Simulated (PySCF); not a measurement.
CN, charge +1, singlet, at a GFN2-xTB geometry (a state made from the parent by changing its charge); REVPBE/STO-3G (PySCF).

Input for PySCF:
```python
from pyscf import gto, scf, dft

mol = gto.M(
    atom='''
C    -0.000000   -0.000000   -0.593373
N     0.000000    0.000000    0.508605
''',
    basis='sto-3g',
    charge=1,
    spin=0,
    verbose=4,
)

mf = dft.RKS(mol)
mf.xc = 'revpbe'
mf.grids.atom_grid = (99, 590)
mf.grids.prune = None
mf.kernel()
```

Task: What does PySCF print? Leave out banner, timings and long lists.

Result: 
```
PySCF version 2.14.0

[INPUT] verbose = 4
[INPUT] num. atoms = 2
[INPUT] num. electrons = 12
[INPUT] charge = 1
[INPUT] spin (= nelec alpha-beta = 2S) = 0
[INPUT] symmetry False subgroup None
[INPUT] Mole.unit = angstrom
[INPUT] Symbol           X                Y                Z      unit          X                Y                Z       unit  Magmom
[INPUT]  1 C      0.000000000000   0.000000000000  -0.593373000000 AA    0.000000000000   0.000000000000  -1.121312459712 Bohr   0.0
[INPUT]  2 N      0.000000000000   0.000000000000   0.508605000000 AA    0.000000000000   0.000000000000   0.961124155584 Bohr   0.0

nuclear repulsion = 20.1686810976626
number of shells = 6
number of NR pGTOs = 30
number of NR cGTOs = 10
basis = sto-3g
ecp = {}

******** <class 'pyscf.dft.rks.RKS'> ********
method = RKS
initial guess = minao
damping factor = 0
level_shift factor = 0
DIIS = <class 'pyscf.scf.diis.CDIIS'>
diis_start_cycle = 1
diis_space = 8
diis_damp = 0
SCF conv_tol = 1e-09
SCF conv_tol_grad = None
SCF max_cycles = 50
direct_scf = True
direct_scf_tol = 1e-13
XC library pyscf.dft.libxc version 7.1.2
    S. Lehtola, C. Steigemann, M. J. T. Oliveira, and M. A. L. Marques,  SoftwareX 7, 1–5 (2018)
XC functionals = revpbe
    Y. Zhang and W. Yang,  Phys. Rev. Lett. 80, 890 (1998)
    J. P. Perdew, K. Burke, and M. Ernzerhof,  Phys. Rev. Lett. 77, 3865 (1996)
    J. P. Perdew, K. Burke, and M. Ernzerhof,  Phys. Rev. Lett. 78, 1396 (1997)
radial grids:
    Treutler-Ahlrichs [JCP 102, 346 (1995); DOI:10.1063/1.469408] (M4) radial grids

becke partition: Becke, JCP 88, 2547 (1988); DOI:10.1063/1.454033
pruning grids: None
grids dens level: 3
symmetrized grids: False
atomic radii adjust function: <function treutler_atomic_radii_adjust>
User specified grid scheme (99, 590)
small_rho_cutoff = 0
Set gradient conv threshold to 3.16228e-05
Initial guess from minao.
tot grids = 116824
init E= -91.8192987971697
  HOMO = -0.3296804373477  LUMO = -0.242407651339255  gap/eV = 2.37481
cycle= 1 E= -90.8149058380082  delta_E=    1  |g|= 0.704  |ddm|= 2.58
  HOMO = -0.80448185019782  LUMO = -0.54000284543945  gap/eV = 7.19684
cycle= 2 E= -88.2341846464571  delta_E= 2.58  |g|= 2.58  |ddm|= 3.47
  HOMO = -0.777024745251274  LUMO = -0.70427665768916  gap/eV = 1.97958
cycle= 3 E= -90.9560860905507  delta_E= -2.72  |g|= 0.193  |ddm|= 3.14
  HOMO = -0.779988679505934  LUMO = -0.731550324349722  gap/eV = 1.31807
cycle= 4 E= -90.9354265573228  delta_E= 0.0207  |g|= 0.328  |ddm|= 0.282
  HOMO = -0.780306016020853  LUMO = -0.733209789990793  gap/eV = 1.28155
cycle= 5 E= -90.9428923506264  delta_E= -0.00747  |g|= 0.286  |ddm|= 0.0558
  HOMO = -0.784140519935509  LUMO = -0.735299089167626  gap/eV = 1.32904
cycle= 6 E= -90.9526672947328  delta_E= -0.00977  |g|= 0.213  |ddm|= 0.0774
  HOMO = -0.783029078650762  LUMO = -0.736284071609212  gap/eV = 1.27200
cycle= 7 E= -90.963473546858  delta_E= -0.0108  |g|= 0.0774  |ddm|= 0.161
  HOMO = -0.781992176305416  LUMO = -0.735463469214582  gap/eV = 1.26611
cycle= 8 E= -90.9650633561019  delta_E= -0.00159  |g|= 0.000831  |ddm|= 0.0855
  HOMO = -0.781989881018714  LUMO = -0.735444865417409  gap/eV = 1.26655
cycle= 9 E= -90.9650635329652  delta_E= -1.77e-07  |g|= 4.39e-05  |ddm|= 0.00084
  HOMO = -0.781989639268775  LUMO = -0.735444450497517  gap/eV = 1.26656
cycle= 10 E= -90.9650635334694  delta_E= -5.04e-10  |g|= 1.84e-07  |ddm|= 4.83e-05
  HOMO = -0.78198963808511  LUMO = -0.735444527670205  gap/eV = 1.26656
Extra cycle  E= -90.965063533469  delta_E= 4.26e-13  |g|= 1.42e-06  |ddm|= 1.6e-06
converged SCF energy = -90.965063533469
```
